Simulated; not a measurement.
Computed with an electronic-structure code on PBE0-D4/def2-TZVP structures; ΔE is electronic, products minus reactants. CCSD(T)/CBS is the MP2 limit (def2-TZVPP, def2-QZVPP) plus CCSD(T) − MP2 in def2-TZVPP, frozen cores. This one scheme is used for every species. DFT in def2-TZVPP. B3LYP here is the variant with VWN-RPA as its local correlation; programs differ in this. Triplets are unrestricted, without spin–orbit coupling.

Reaction (formal loss of a carbene): `C[C@H]1[AlH][Si@@H]1C` → `C[SiH]1[CH2][AlH]1` + `[CH2]` (triplet)

```json
{"level": "PBE-D4", "ΔE (kJ/mol)": "432.5", "difference from CCSD(T)/CBS": "9.0"}
{"level": "PBE0-D4", "ΔE (kJ/mol)": "422.5", "difference from CCSD(T)/CBS": "-1.0"}
{"level": "B3LYP-D4", "ΔE (kJ/mol)": "416.6", "difference from CCSD(T)/CBS": "-6.9"}
{"level": "ωB97M-V", "ΔE (kJ/mol)": "424.8", "difference from CCSD(T)/CBS": "1.3"}
{"level": "B2PLYP", "ΔE (kJ/mol)": "413.4", "difference from CCSD(T)/CBS": "-10.1"}
{"level": "PBE", "ΔE (kJ/mol)": "425.3", "difference from CCSD(T)/CBS": "1.8"}
{"level": "PBE0", "ΔE (kJ/mol)": "416.2", "difference from CCSD(T)/CBS": "-7.3"}
{"level": "B3LYP", "ΔE (kJ/mol)": "405.3", "difference from CCSD(T)/CBS": "-18.2"}
{"level": "HF/def2-TZVPP", "ΔE (kJ/mol)": "271.4", "difference from CCSD(T)/CBS": "-152.1"}
{"level": "MP2/def2-TZVPP", "ΔE (kJ/mol)": "426.9", "difference from CCSD(T)/CBS": "3.4"}
{"level": "SCS-MP2/def2-TZVPP", "ΔE (kJ/mol)": "426.8", "difference from CCSD(T)/CBS": "3.3"}
{"level": "CCSD/def2-TZVPP", "ΔE (kJ/mol)": "400.2", "difference from CCSD(T)/CBS": "-23.3"}
{"level": "CCSD(T)/def2-TZVPP", "ΔE (kJ/mol)": "412.6", "difference from CCSD(T)/CBS": "-10.9"}
{"level": "HF/def2-QZVPP", "ΔE (kJ/mol)": "271.2", "difference from CCSD(T)/CBS": "-152.3"}
{"level": "MP2/def2-QZVPP", "ΔE (kJ/mol)": "433.2", "difference from CCSD(T)/CBS": "9.7"}
{"level": "SCS-MP2/def2-QZVPP", "ΔE (kJ/mol)": "434.3", "difference from CCSD(T)/CBS": "10.8"}
{"level": "CCSD(T)/CBS", "ΔE (kJ/mol)": "423.5", "difference from CCSD(T)/CBS": "0"}
```

Largest T1 diagnostic among the species: 0.012.

The D4 term adds +11.3 kJ/mol with B3LYP and +6.3 kJ/mol with PBE0; it sums over pairs of atoms, weighted by their polarisabilities, and B3LYP, whose exchange is more repulsive, gets the larger term. In def2-TZVPP, CCSD(T) changes the Hartree–Fock value by +141.2 kJ/mol (the triples alone add +12.4 kJ/mol) and MP2 changes it by +155.6 kJ/mol.

CCSD(T)/CBS has its own doubt, a few kJ/mol and more with outer-core shells, so smaller differences from it don't rank the levels.

Wall-clock times of runs on species here (3 to 14 atoms): PBE-D4/def2-TZVPP single point (3 runs), 0.5 to 3.9 s each on 2 to 4 threads; B97M-V/def2-TZVPP single point (2 runs), 1.1 to 9 s each on 2 threads; CCSD(T)/def2-QZVPP single point, 5.5 s on 2 threads; wB97M-V/def2-TZVPP single point (3 runs), 1.6 to 20 s each on 2 to 4 threads; MP2/def2-QZVPP single point (2 runs), 21 to 37 s each on 2 to 4 threads; CCSD(T)/def2-TZVPP single point (3 runs), 1 s to 14 min each on 2 to 4 threads. They ran on various AMD EPYC and Arm Neoverse processors. The hosts were shared with other jobs. The program was a development build.
